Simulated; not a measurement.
Coupled-cluster diagnostics for Ge₃C₄.

Geometry of the singlet (PBE0-D4/def2-SVP):

```xyz
7

Ge   -2.247   -1.661   -0.012
Ge   -0.525   -0.631    1.288
Ge    1.498    1.362   -1.349
C     0.981    0.403    1.702
C     1.270    0.837    0.536
C    -0.026    0.227   -1.295
C    -0.951   -0.538   -0.870
```

Correlated methods freeze 31 core orbitals; core or outer-core shells of Ge are correlated, in sets that lack core-valence functions. Another isomer (singlet) lies 0.58 eV lower at PBE0-D4/def2-TZVP; other spin states weren't run for this one.

Estimate the CCSD(T) correlation energy, the shares of MP2 and (T), T1 and the reference's ⟨S²⟩ for: charge 0, singlet, own geometry in def2-SVP; and the rough time on 4 threads of Arm Neoverse V2 on a shared host.


```csv
state,basis,correlation (eV),MP2 share (%),(T) share (%),T1,⟨S²⟩ (pure),wall time,remarks
"charge 0, singlet, own geometry",def2-SVP,-32.559,96.3,5.6,0.020,0.00 (0.00),45 s,restricted SCF unstable
```
Customary marks for T1 are 0.02 (closed shells), 0.045 (open shells) and about 0.05 (3d metals). T1 stays under 0.02 throughout.
